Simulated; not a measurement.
Question: The mean radii <r> (bohr) of the occupied orbitals of an atom or ion are listed with their occupations. Method: non-relativistic Kohn-Sham, PBE, spin-polarised, spherical densities, point nucleus; computed with a radial shooting solver on a logarithmic mesh with Libxc functionals.

| orbital | occ. | <r> |
|---|---|---|
| 1s up | 1 | 0.01699 |
| 1s down | 1 | 0.01699 |
| 2s up | 1 | 0.07123 |
| 2s down | 1 | 0.07123 |
| 2p up | 3 | 0.06009 |
| 2p down | 3 | 0.06009 |
| 3s up | 1 | 0.1778 |
| 3s down | 1 | 0.1778 |
| 3p up | 3 | 0.1688 |
| 3p down | 3 | 0.1688 |
| 3d up | 5 | 0.1465 |
| 3d down | 5 | 0.1465 |
| 4s up | 1 | 0.3821 |
| 4s down | 1 | 0.3821 |
| 4p up | 3 | 0.3823 |
| 4p down | 3 | 0.3823 |
| 4d up | 5 | 0.3804 |
| 4d down | 5 | 0.3803 |
| 4f up | 7 | 0.3716 |
| 4f down | 7 | 0.3714 |
| 5s up | 1 | 0.7974 |
| 5s down | 1 | 0.7978 |
| 5p up | 3 | 0.8341 |
| 5p down | 2 | 0.8348 |
| 5d up | 5 | 0.9351 |
| 5d down | 5 | 0.9370 |
| 6s up | 1 | 1.712 |
| 6s down | 1 | 1.715 |
| 6p up | 3 | 1.881 |
| 6p down | 3 | 1.884 |

Name the element and its charge. Open shells, if any, are filled with parallel spins first.

Answer: Z = 89, actinium, charge +4: Ac4+ in [Kr] 4d10 4f14 5s2 5p5 5d10 6s2 6p6. The 1s radius gives Z: for a bare nucleus <r> = 1.5/Z, 0.01685 bohr for Z = 89, and screening makes it slightly larger (0.01699 here). The occupations add up to 85, and the charge is Z minus that.

The calculation behind this needed 0.3 s of wall time on one thread (processor not recorded).
